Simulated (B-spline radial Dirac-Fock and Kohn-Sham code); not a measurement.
## Auger decay of the 3d5/2 hole in Cf⁵⁺

System: the Cf⁵⁺ ion, [Rn] 5f7.

The run's input, task.json:

```json
{"items": [{
  "Z": 98,
  "q": 5,
  "cfg": [[1, 0, 2], [2, 0, 2], [2, 1, 6], [3, 0, 2], [3, 1, 6], [3, 2, 10], [4, 0, 2], [4, 1, 6], [4, 2, 10], [4, 3, 14], [5, 0, 2], [5, 1, 6], [5, 2, 10], [5, 3, 7], [6, 0, 2], [6, 1, 6]],
  "A": 251,
  "rrms": 5.8435,
  "do": ["binding", "quiet", "decay"],
  "holes": ["K", "L1", "L2", "L3", "M1", "M2", "M3", "M4", "M5", "N1", "N2", "N3", "N4", "N5", "N6", "N7"]
}]}
```

Command: `python xray_run.py task.json out`

These are calculated numbers from a radial atomic solver; the model is independent-particle radiative and Coulomb Auger rates from relativistic LDA hole-state orbitals, with Dirac-Fock energies. Kinetic energies are configuration averages from the vacuum level; the two-hole energies are estimated from single-hole states.

```
transition  kinetic energy (eV)  width (meV)  share (%)
   M5-N1N5               1372.4          127        3.1
   M5-N2N5               1561.6          128        3.1
   M5-N3N5               1900.5          180        4.3
   M5-N4N5               2197.2          263        6.3
   M5-N5N5               2258.2          287        6.9
   M5-N4N7               2610.0          162        3.9
   M5-N5N6               2654.6          253        6.1
   M5-N5N7               2673.2          411        9.9
   M5-N6N7               3066.6          738       17.8
   M5-N7N7               3083.8          502       12.1
```

The listed channels hold 74 % of the non-radiative rate. Summed by principal shells, of 4.15 eV in all: MNN 80.2 %, MNO 17.8 %, MOO 1.1 %, MNP 0.8 %.
